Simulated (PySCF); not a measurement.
Field gradients at the hydrogen positions

Species: C7H6F3 (charge +1).
Cartesian coordinates in Å at the PBE0-D3(BJ)/def2-SVP level; atoms count from 1:
```
atom  x, y, z in Å
C1     1.971    1.445   -1.568
C2     1.783    0.628   -0.691
C3     1.471   -0.315    0.381
F4     1.951    0.072    1.586
C5    -0.027   -0.212    0.343
C6    -0.614    0.676    1.359
F7    -1.930    0.928    1.222
C8    -0.721   -0.969   -0.630
C9    -2.074   -1.020   -0.770
F10    0.041   -1.709   -1.415
H11    2.168    2.160   -2.353
H12    1.822   -1.334    0.139
H13   -0.033    1.619    1.376
H14   -0.405    0.195    2.340
H15   -2.725   -0.405   -0.148
H16   -2.505   -1.701   -1.511
```

Level: PBE0/pcSseg-1 (PySCF, non-relativistic); Q(2H) = 0.00286 b; rigid geometry, the same for H and D, with no vibrational averaging.

Question: Rank these positions by the coupling χzz of a deuteron there, largest first.
A. H15 (hydrogen on carbon)
B. H11 (alkyne hydrogen)
C. H12 (methine hydrogen)
D. H14 (methylene hydrogen)

Answer: B (214 kHz), A (192 kHz), C (174 kHz), D (168 kHz).

Question: What are Vzz, η and χzz (234.96 MHz × Q × Vzz) at all hydrogens?

Answer: 
| atom | bonded to | bond length (Å) | Vzz (au) | η | χzz (kHz) |
| --- | --- | --- | --- | --- | --- |
| H11 | C1 | 1.080 | 0.3187 | 0.02 | 214 |
| H12 | C3 | 1.104 | 0.2586 | 0.05 | 174 |
| H13 | C6 | 1.108 | 0.2557 | 0.10 | 172 |
| H14 | C6 | 1.113 | 0.2503 | 0.09 | 168 |
| H15 | C9 | 1.090 | 0.2861 | 0.01 | 192 |
| H16 | C9 | 1.095 | 0.2831 | 0.02 | 190 |

Question: How does χzz go with the bond length over the 6 C–H bonds?

Answer: A straight-line fit has a slope of -13.7 kHz for each 0.01 Å, with a correlation coefficient of -0.98, over lengths from 1.080 to 1.113 Å. The longer bonds have the smaller couplings here.

Isolated species at its PBE0-D3(BJ)/def2-SVP geometry (one conformer only). With a basis this small, the couplings can be 20 % off.

The PBE0/pcSseg-1 NMR shielding run behind this (16 atoms in its input) took 31 s on one thread (processor not recorded).
